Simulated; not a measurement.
C3H2O, SMILES `C#C[C]O` (charge 0, multiplicity 3).

Cartesian coordinates (Å):
```xyz
6

C      1.7548    -0.0089    -0.2631
C      0.5422     0.0326     0.0453
C     -0.7282     0.2464     0.2387
O     -1.8143    -0.4306     0.5621
H      2.8163    -0.0032    -0.1569
H     -2.5709     0.1637     0.6037
```
Charge 0, spin multiplicity 3.

Q: Give the CASSCF energy and the corrected energy for frozen-core fic-MRCISD+Q@CASSCF(2e,2o)/cc-pVTZ // PBE0-D3(BJ)/def2-TZVP.

A: 
| Item | Result |
|---|---|
| CASSCF energy (equal to ROHF, as a triplet in (2e,2o) is a single configuration) | -189.5083 Ha |
| corrected energy | -190.1896 Ha |
| weight of the reference | 0.862 |
